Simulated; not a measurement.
Stepwise reaction of `[SH][SnH]([Cl])[Cl]` with methanol, as a gas-phase model of exchange steps in deposition or etching. ΔE in kJ/mol.

Computed with an electronic-structure code on PBE0-D4/def2-TZVP structures; ΔE is electronic, products minus reactants. CBS: MP2 limit from def2 TZ/QZ plus the TZ coupled-cluster correction, frozen cores. This one scheme is used for every species. Functionals use def2-TZVPP. B3LYP here is the variant with VWN-RPA as its local correlation; programs differ in this. Elements past krypton have def2 core potentials. For Sn outer-core shells are correlated without core-valence functions, which leaves a few kJ/mol of doubt a bond. One conformer a species, not always the lowest.

| step | reaction | PBE-D4 | B3LYP-D4 | ωB97M-V | CCSD(T)/CBS |
| --- | --- | --- | --- | --- | --- |
| 1 | `[SH][SnH]([Cl])[Cl]` + CH₃OH → `C[O][SnH]([SH])[Cl]` + HCl | 59.1 | 60.2 | 61.2 | 56.5 |

Give the row of step 2, `C[O][SnH]([SH])[Cl]` + CH₃OH → `C[O][SnH]([SH])[O]C` + HCl. (Estimate.)

The program gave:
```
step                                                     reaction  PBE-D4  B3LYP-D4  ωB97M-V  CCSD(T)/CBS
   2  `C[O][SnH]([SH])[Cl]` + CH₃OH → `C[O][SnH]([SH])[O]C` + HCl    72.1      72.0     72.9         68.0
```

By hand: ΔE of the 2 steps together at CCSD(T)/CBS.

(56.5) + (68.0) = 124.5 kJ/mol, or 62.2 kJ/mol a step.

In ΔE each step is higher than the one before. All are uphill at CCSD(T)/CBS. PBE-D4 differs from CCSD(T)/CBS by 2.6 to 4.1 kJ/mol a step. Isolated molecules leave out the surface, adducts and barriers. Largest T1 diagnostic: 0.014.

Wall-clock times of runs on species here (2 to 14 atoms): PBE-D4/def2-TZVPP single point (5 runs), 0.25 to 7.5 s each on 2 to 4 threads, plus one NVIDIA H100 GPU for one of the runs; PBE0-D4/def2-TZVP vibrational analysis (4 runs), 1.5 s to 2.4 min each on 2 to 4 threads, plus one NVIDIA H100 GPU for one of the runs. The processor was AMD EPYC 7R13 (where recorded). Some hosts and some GPUs were shared with other jobs. The program was a development build.
